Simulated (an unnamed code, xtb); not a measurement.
One start, two levels: Mg2F4, start arrangement: two monomers face to face.

```xyz
6

Mg    -0.5902    -1.2512    -1.3169
Mg     0.5902     1.2512     1.3169
F     -0.6947     0.2055    -2.6540
F     -0.4857    -2.7078     0.0201
F     -1.2899     1.5923     1.8355
F      2.4704     0.9100     0.7984
```
Charge 0, spin multiplicity 1.

With GFN2-xTB as run in xtb 6.7.1 the first stationary point (minimum) lies 3.12 eV below the start; the atoms rearrange to a network that is three-dimensional, 6 bonds (2 F with 1 neighbour, 2 F with 2 neighbours, 2 Mg with 3 neighbours); point group C2v.

### Question
What does B3LYP (VWN5)-D3(BJ)/def2-TZVP, restricted (unnamed code) give from the same start?

### Answer
A different structure: the first stationary point (saddle of order 3, 148i, 148i, 125i cm⁻¹; D2d, probably held by the symmetry of the start) lies 1.78 eV below the start; after following the imaginary mode down by a further 1.82 eV, the atoms rearrange to a network that is three-dimensional, 7 bonds (1 F with 1 neighbour, 3 F with 2 neighbours, 1 Mg with 3 neighbours, 1 Mg with 4 neighbours); point group C3v.
Bonds (Å): Mg1–F3 1.763, Mg1–F4 2.046, Mg1–F5 2.046, Mg1–F6 2.046, Mg2–F4 1.848, Mg2–F5 1.848, Mg2–F6 1.848; angles (°): F3–Mg1–F4 133.0, F3–Mg1–F5 132.9, F3–Mg1–F6 132.9, F4–Mg1–F5 78.7, F4–Mg1–F6 78.7, F5–Mg1–F6 78.7, F4–Mg2–F5 89.2, F4–Mg2–F6 89.2, F5–Mg2–F6 89.2, Mg1–F4–Mg2 78.8, Mg1–F5–Mg2 78.8, Mg1–F6–Mg2 78.8. B3LYP (VWN5)-D3(BJ): Another start of this set ends 0.69 eV lower at this level (planar, 6 bonds (2 F with 1 neighbour, 2 F with 2 neighbours, 2 Mg with 3 neighbours); D2h). Bonds are judged by distance (1.2 times the sum of covalent radii, 1.32 for bridging hydrogen, 1.5 where pieces are held stiffly; atoms across a flat four-ring of two O, N, S or halogen bridges, and doubly bridged s-block atoms, are not joined).
